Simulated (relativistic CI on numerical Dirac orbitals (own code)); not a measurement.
# Line list: Electric-dipole lines, Bh XXXIV

Calculated at this level of theory: Dirac-Coulomb-Breit CI, KLI orbitals optimised for each configuration, model QED (radiative potential, 1s self-energy scaled to tabulated hydrogen-like ionisation energies), unscaled Slater integrals (own radial code, finite nucleus).

Configuration list (outside the closed core [Kr] 4d10 4f14): 5s²5p⁶5d⁶, 5s²5p⁶5d⁵5f, 5s²5p⁵5d⁷, 5s²5p⁴5d⁸, 5s²5p⁶5d⁵6s, 5s²5p⁶5d⁵5g, 5s5p⁶5d⁷, 5s²5p⁶5d⁴5f6s, 5s²5p⁶5d⁵6p, 5s²5p⁶5d⁴6s², 5p⁶5d⁸, 5s²5p⁶5d⁵6d, 5s²5p⁶5d⁵7s, 5s5p⁶5d⁶6s, 5s5p⁶5d⁵6s², 5p⁶5d⁷6s. Levels of other configurations are missing.

| λ vac (Å) | Lower | Upper | A (s⁻¹) | gf | Branching (%) |
| --- | --- | --- | --- | --- | --- |
| 60.782 | 5s²5p⁶5d⁶ ⁵D3 [4] | 5s²5p⁶5d⁵5f ³H°4 [170] | 1.09e+11 | 5.44e-01 | 22.9 |
| 61.113 | 5s²5p⁶5d⁶ ⁵D4 [5] | 5s²5p⁶5d⁵5f ⁵F°5 [168] | 1.50e+11 | 9.26e-01 | 27.4 |
| 61.503 | 5s²5p⁶5d⁶ ⁵D3 [4] | 5s²5p⁶5d⁵5f ³F°4 [163] | 2.99e+11 | 1.53e+00 | 51.2 |
| 61.665 | 5s²5p⁶5d⁶ ⁵D4 [5] | 5s²5p⁶5d⁵5f ³F°4 [163] | 1.55e+11 | 7.97e-01 | 26.6 |
| 61.953 | 5s²5p⁶5d⁶ ³G5 [7] | 5s²5p⁶5d⁵5f ³I°6 [169] | 2.14e+11 | 1.60e+00 | 54.4 |
| 61.967 | 5s²5p⁶5d⁶ ³G5 [7] | 5s²5p⁶5d⁵5f ⁵F°5 [168] | 2.36e+11 | 1.49e+00 | 42.9 |
| 62.053 | 5s²5p⁶5d⁶ ³F3 [15] | 5s²5p⁶5d⁵5f ³G°3 [194] | 2.49e+11 | 1.00e+00 | 66.7 |
| 62.075 | 5s²5p⁶5d⁶ ³H6 [8] | 5s²5p⁶5d⁵5f ³I°6 [169] | 1.79e+11 | 1.35e+00 | 45.5 |
| 62.089 | 5s²5p⁶5d⁶ ³H6 [8] | 5s²5p⁶5d⁵5f ⁵F°5 [168] | 1.44e+11 | 9.18e-01 | 26.3 |
| 62.146 | 5s²5p⁶5d⁶ ⁵D3 [4] | 5s²5p⁶5d⁵5f ³D°3 [157] | 2.11e+11 | 8.54e-01 | 55.6 |
| 62.278 | 5s²5p⁶5d⁶ ⁵D3 [4] | 5s²5p⁶5d⁵5f ³F°4 [153] | 9.04e+10 | 4.73e-01 | 20.2 |
| 62.310 | 5s²5p⁶5d⁶ ⁵D4 [5] | 5s²5p⁶5d⁵5f ³D°3 [157] | 1.49e+11 | 6.07e-01 | 39.4 |
| 62.443 | 5s²5p⁶5d⁶ ⁵D4 [5] | 5s²5p⁶5d⁵5f ³F°4 [153] | 1.12e+11 | 5.90e-01 | 25.1 |
| 62.458 | 5s²5p⁶5d⁶ ³D3 [10] | 5s²5p⁶5d⁵5f ³H°4 [170] | 2.57e+11 | 1.35e+00 | 54.0 |
| 62.487 | 5s²5p⁶5d⁶ ⁵D4 [5] | 5s²5p⁶5d⁵5f ³G°5 [151] | 9.10e+10 | 5.86e-01 | 50.4 |
| 62.620 | 5s²5p⁶5d⁶ ¹G4 [14] | 5s²5p⁶5d⁵5f ³I°5 [182] | 2.96e+11 | 1.92e+00 | 90.7 |
| 62.831 | 5s²5p⁶5d⁶ ³H6 [8] | 5s²5p⁶5d⁵5f ³K°7 [162] | 3.20e+11 | 2.85e+00 | 100.0 |
| 62.839 | 5s²5p⁶5d⁶ ³F4 [1] | 5s²5p⁶5d⁵5f ³G°5 [56] | 2.86e+11 | 1.86e+00 | 99.9 |
| 62.844 | 5s²5p⁶5d⁶ ⁵D1 [6] | 5s²5p⁶5d⁵5f ⁵F°2 [150] | 2.01e+11 | 5.95e-01 | 67.2 |
| 63.191 | 5s²5p⁶5d⁶ ³H6 [8] | 5s²5p⁶5d⁵5f ³G°5 [160] | 2.03e+11 | 1.33e+00 | 69.2 |
| 63.319 | 5s²5p⁶5d⁶ ³P2 [2] | 5s²5p⁶5d⁵5f ³G°3 [57] | 2.39e+11 | 1.00e+00 | 96.0 |
| 63.328 | 5s²5p⁶5d⁶ ³H6 [8] | 5s²5p⁶5d⁵5f ³H°6 [156] | 1.33e+11 | 1.04e+00 | 66.8 |
| 63.335 | 5s²5p⁶5d⁶ ³G5 [7] | 5s²5p⁶5d⁵5f ³F°4 [153] | 2.23e+11 | 1.21e+00 | 49.8 |
| 63.577 | 5s²5p⁶5d⁶ ³P2 [2] | 5s²5p⁶5d⁵5f ³D°2 [55] | 2.49e+11 | 7.55e-01 | 99.1 |
| 63.902 | 5s²5p⁶5d⁶ ³G5 [7] | 5s²5p⁶5d⁵5f ³G°5 [146] | 9.22e+10 | 6.21e-01 | 35.3 |
| 64.032 | 5s²5p⁶5d⁶ ³H6 [8] | 5s²5p⁶5d⁵5f ³G°5 [146] | 1.08e+11 | 7.30e-01 | 41.3 |
| 64.137 | 5s²5p⁶5d⁶ ³F4 [1] | 5s²5p⁶5d⁵5f ³F°4 [54] | 2.15e+11 | 1.19e+00 | 98.7 |
| 65.404 | 5s²5p⁶5d⁶ ³F4 [1] | 5s²5p⁵5d⁷ ³D°3 [50] | 2.05e+11 | 9.22e-01 | 84.9 |
| 65.770 | 5s²5p⁶5d⁶ ³F4 [1] | 5s²5p⁵5d⁷ ³D°3 [49] | 8.77e+10 | 3.98e-01 | 77.8 |
| 66.608 | 5s²5p⁶5d⁶ ³F4 [1] | 5s²5p⁵5d⁷ ³F°4 [48] | 6.21e+10 | 3.72e-01 | 87.9 |

Terms are leading LS components. Brackets give the number of a level in order of energy, since labels repeat. The list gives strong lines, with weight on those to low levels, without lines whose two gauges differ by over a factor of 2.5, among the lowest 200 of 2842 levels, so that lines to higher ones, which can be the strongest, are missing. Levels whose partners in the same complex of configurations lie outside the list can be far off, and so can their lines. Rates are taken at the computed energies, electric ones in the length gauge.

At this charge energies of transitions that change n are usually good to better than 1 %, and those within a shell (Δn = 0) to a few per cent. Terms inside the open d or f shell come out 10 to 20 % too wide with unscaled integrals.

LS names give the leading component of a level, which can be under half, so a name can repeat, a term be missing and a line seem to break the LS rules.

Timing: the run behind this took 2.2 s of wall time on one thread (processor not recorded).
